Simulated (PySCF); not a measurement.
Job file and geometry (Å, from PBE0-D3(BJ)/def2-SVP) of a spin–spin coupling run on SMILES CN(BCB)C, C3H11B2N, PySCF 2.14.0, density-fitted response routines, B3LYP/pcJ-1 indirect spin-spin coupling, non-relativistic, gas phase; density fitting, a coarse starting grid and PySCF grid level 2 are the driver's defaults:

```
$ OMP_NUM_THREADS=1 python probes_run.py task.json out

{"job": {"kind": "j", "xc": "B3LYP", "basis": "pcJ-1"}, "charge": 0, "multiplicity": 1}
B      2.383107     0.183591     0.037197
C      1.562655    -0.814739     0.876015
B      0.277368    -0.942184    -0.063509
N     -0.785993    -0.032913    -0.044894
C     -1.946912    -0.196404    -0.889886
C     -0.875356     1.120441     0.819758
H      3.041655    -0.185495    -0.910851
H      2.320152     1.376229     0.250481
H      1.281323    -0.446210     1.873927
H      2.010106    -1.817919     0.927031
H      0.205043    -1.845207    -0.867652
H     -2.082768     0.677638    -1.551559
H     -1.835441    -1.092569    -1.511984
H     -2.866627    -0.298398    -0.286166
H     -1.754950     1.047897     1.484238
H     -0.982728     2.047392     0.229857
H      0.023152     1.216630     1.439878
```

Question: What does the program print?

Answer: 
```
coarse grid: 13312 points
cycle   1  E = -225.3394059603  dE =  2.431e-01  |g| = 4.572e-01  |ddm| = 3.040e+00
cycle   2  E = -225.3228405473  dE =  1.657e-02  |g| = 5.169e-01  |ddm| = 8.264e-01
cycle   3  E = -225.3941715507  dE = -7.133e-02  |g| = 5.837e-02  |ddm| = 4.821e-01
cycle   4  E = -225.3947479416  dE = -5.764e-04  |g| = 3.374e-02  |ddm| = 6.386e-02
cycle   5  E = -225.3949702583  dE = -2.223e-04  |g| = 1.076e-02  |ddm| = 2.521e-02
cycle   6  E = -225.3949921319  dE = -2.187e-05  |g| = 2.903e-03  |ddm| = 8.271e-03
cycle   7  E = -225.3949941688  dE = -2.037e-06  |g| = 4.922e-04  |ddm| = 2.361e-03
final grid: 126128 points
cycle   8  E = -225.4384755295  dE = -1.018e-04  |g| = 7.551e-03  |ddm| = 2.401e-02
cycle   9  E = -225.4384650570  dE =  1.047e-05  |g| = 9.958e-03  |ddm| = 1.197e-02
cycle  10  E = -225.4384887050  dE = -2.365e-05  |g| = 1.476e-03  |ddm| = 7.379e-03
cycle  11  E = -225.4384890508  dE = -3.458e-07  |g| = 7.152e-04  |ddm| = 1.287e-03
cycle  12  E = -225.4384891543  dE = -1.035e-07  |g| = 5.786e-05  |ddm| = 4.205e-04
cycle  13  E = -225.4384891550  dE = -7.350e-10  |g| = 1.906e-05  |ddm| = 5.677e-05
converged SCF energy = -225.4384891550

Indirect spin-spin couplings (Hz)
  i      j    bonds     total        FC       PSO       DSO        SD
  0 B    1 C    1     44.410    48.011    -3.707     0.150    -0.043
  0 B    2 B    2     -1.943    -2.729     0.325     0.079     0.382
  0 B    3 N    3     -0.868    -0.779    -0.017    -0.008    -0.064
  0 B    4 C    4     -0.413    -0.437     0.065    -0.054     0.013
  0 B    6 H    1    134.567   135.272    -1.535     0.398     0.432
  0 B    7 H    1    133.709   134.453    -1.586     0.435     0.406
  0 B    8 H    2     -7.379    -6.583    -0.417    -0.403     0.024
  0 B    9 H    2     -6.649    -5.913    -0.345    -0.424     0.034
  0 B   10 H    3      0.324     0.278     0.174    -0.134     0.006
  0 B   11 H    5      1.067     1.040     0.139    -0.126     0.014
  0 B   13 H    5      1.039     1.042     0.308    -0.310    -0.002
  0 B   14 H    5      0.204     0.250     0.283    -0.316    -0.013
  0 B   15 H    5      0.489     0.503     0.036    -0.037    -0.013
  1 C    2 B    1     37.015    38.481    -1.830     0.235     0.129
  1 C    3 N    2     -0.645    -0.909     0.323    -0.008    -0.051
  1 C    4 C    3      2.369     2.407     0.027    -0.065         -
  1 C    5 C    3      2.702     2.801    -0.111     0.012         -
  1 C    6 H    2      5.456     6.039    -0.397    -0.187         -
  1 C    7 H    2      3.990     4.572    -0.417    -0.166         -
  1 C    8 H    1    133.203   130.856     1.620     0.726         -
  1 C    9 H    1    136.144   133.867     1.606     0.672         -
  1 C   10 H    2      9.259     9.452    -0.090    -0.102         -
  1 C   11 H    4     -0.271    -0.254     0.238    -0.255         -
  1 C   12 H    4      0.314     0.338     0.150    -0.175         -
  1 C   13 H    4      0.336     0.361     0.217    -0.242         -
  1 C   14 H    4     -0.447    -0.402     0.136    -0.181         -
  1 C   15 H    4      0.304     0.345     0.164    -0.205         -
  1 C   16 H    4      0.519     0.494    -0.334     0.358         -
  2 B    3 N    1    -31.183   -33.904     3.498    -0.119    -0.659
  2 B    4 C    2      4.638     4.843    -0.129    -0.065    -0.011
  2 B    5 C    2      2.644     2.830    -0.091    -0.073    -0.022
  2 B    6 H    3     -0.481    -0.559     0.031     0.038     0.009
  2 B    7 H    3     -0.447    -0.510     0.135    -0.073    -0.000
  2 B    8 H    2     -7.376    -7.220    -0.110    -0.118     0.072
  2 B    9 H    2    -11.061   -10.717    -0.350    -0.052     0.059
  2 B   10 H    1    144.326   144.281    -1.191     0.966     0.270
  2 B   11 H    3      3.800     3.941     0.394    -0.506    -0.030
  2 B   12 H    3      4.424     4.720    -0.386     0.140    -0.051
  2 B   13 H    3      2.230     2.374     0.386    -0.496    -0.034
  2 B   14 H    3      2.039     2.145     0.410    -0.503    -0.014
  2 B   15 H    3      3.509     3.609     0.437    -0.523    -0.014
  2 B   16 H    3      3.246     3.565    -0.349     0.074    -0.044
  3 N    4 C    1    -10.866   -10.429     0.315    -0.090    -0.663
  3 N    5 C    1    -10.258    -9.867     0.356    -0.093    -0.653
  3 N    8 H    3     -1.973    -2.133     0.152    -0.034     0.042
  3 N    9 H    3     -3.673    -3.765    -0.047     0.116     0.022
  3 N   10 H    2     -3.819    -4.382     0.561     0.012    -0.009
  3 N   11 H    2      0.867     1.015    -0.193     0.058    -0.013
  3 N   12 H    2     -0.617    -0.571    -0.082     0.050    -0.015
  3 N   13 H    2      0.938     1.091    -0.198     0.059    -0.014
  3 N   14 H    2      1.007     1.163    -0.197     0.054    -0.013
  3 N   15 H    2      0.940     1.095    -0.191     0.052    -0.016
  3 N   16 H    2     -0.700    -0.623    -0.095     0.038    -0.020
  4 C    5 C    2      2.252     2.524    -0.243    -0.029         -
  4 C    8 H    4     -0.760    -0.733     0.237    -0.264         -
  4 C    9 H    4     -0.472    -0.466     0.254    -0.260         -
  4 C   10 H    3      8.553     8.620    -0.105     0.038         -
  4 C   11 H    1    139.991   138.618     0.674     0.699         -
  4 C   12 H    1    144.225   143.011     0.524     0.690         -
  4 C   13 H    1    139.388   138.007     0.681     0.699         -
  4 C   14 H    3      2.141     2.170     0.018    -0.046         -
  4 C   15 H    3      2.175     2.205     0.014    -0.043         -
  4 C   16 H    3     10.578    10.622     0.498    -0.542         -
  5 C    7 H    5      0.964     0.959    -0.141     0.147         -
  5 C    9 H    4      0.257     0.282     0.273    -0.298         -
  5 C   10 H    3      6.091     6.154     0.367    -0.430         -
  5 C   11 H    3      1.858     1.892     0.014    -0.048         -
  5 C   12 H    3     10.260    10.319     0.495    -0.554         -
  5 C   13 H    3      2.339     2.370     0.006    -0.038         -
  5 C   14 H    1    139.404   137.992     0.685     0.726         -
  5 C   15 H    1    141.103   139.710     0.664     0.729         -
  5 C   16 H    1    143.163   141.881     0.522     0.760         -
  6 H    7 H    2      5.138     5.325     1.568    -1.755         -
  6 H    8 H    3     12.181    12.438     1.814    -2.072         -
  6 H    9 H    3      5.820     5.974     0.209    -0.363         -
  6 H   10 H    4      0.723     0.732    -0.076     0.066         -
  6 H   11 H    6     -0.264    -0.219     0.305    -0.351         -
  7 H    8 H    3      9.039     9.194     0.031    -0.186         -
  7 H    9 H    3      9.086     9.336     1.797    -2.047         -
  7 H   10 H    4     -0.340    -0.276     0.953    -1.018         -
  7 H   11 H    6     -0.244    -0.198     0.182    -0.227         -
  7 H   14 H    6      0.370     0.412     0.749    -0.791         -
  8 H    9 H    2     -1.745    -2.024     2.915    -2.636         -
  8 H   10 H    3      4.771     4.884     1.688    -1.801         -
  8 H   11 H    5      1.240     1.314     1.007    -1.081         -
  8 H   13 H    5      0.789     0.860     0.610    -0.681         -
  8 H   14 H    5      0.585     0.622    -0.070     0.032         -
  8 H   15 H    5      0.283     0.342     0.723    -0.782         -
  8 H   16 H    5     -0.418    -0.655    -2.838     3.076         -
  9 H   10 H    3      6.810     6.870    -0.264     0.204         -
  9 H   11 H    5      0.295     0.368     1.055    -1.129         -
  9 H   13 H    5      0.971     1.041     0.863    -0.932         -
  9 H   14 H    5      0.340     0.420     1.044    -1.124         -
  9 H   15 H    5      0.940     1.023     1.318    -1.401         -
 10 H   11 H    4     -0.818    -0.690     0.885    -1.014         -
 10 H   12 H    4     -0.362    -0.446    -1.783     1.867         -
 10 H   13 H    4     -0.811    -0.685     0.929    -1.055         -
 10 H   14 H    4     -0.920    -0.814     1.368    -1.473         -
 10 H   15 H    4     -1.002    -0.897     1.363    -1.468         -
 11 H   12 H    2    -13.512   -13.513     2.483    -2.482         -
 11 H   13 H    2    -12.976   -13.039     2.405    -2.342         -
 11 H   15 H    4     -0.676    -0.682    -1.239     1.245         -
 11 H   16 H    4     -0.154    -0.042     1.566    -1.678         -
 12 H   13 H    2    -13.525   -13.528     2.484    -2.482         -
 12 H   15 H    4     -0.160    -0.040     1.628    -1.748         -
 12 H   16 H    4      3.333     3.418     1.884    -1.969         -
 13 H   14 H    4     -0.638    -0.647    -1.264     1.273         -
 13 H   16 H    4     -0.175    -0.064     1.580    -1.691         -
 14 H   15 H    2    -13.475   -13.543     2.361    -2.293         -
 14 H   16 H    2    -13.348   -13.379     2.342    -2.311         -
 15 H   16 H    2    -14.291   -14.321     2.276    -2.246         -
```

Size and cost of the density-fitted run: 272 basis functions, 60 s wall time on 1 thread of an Arm Neoverse V1, shared host; peak memory 1.2 GiB.
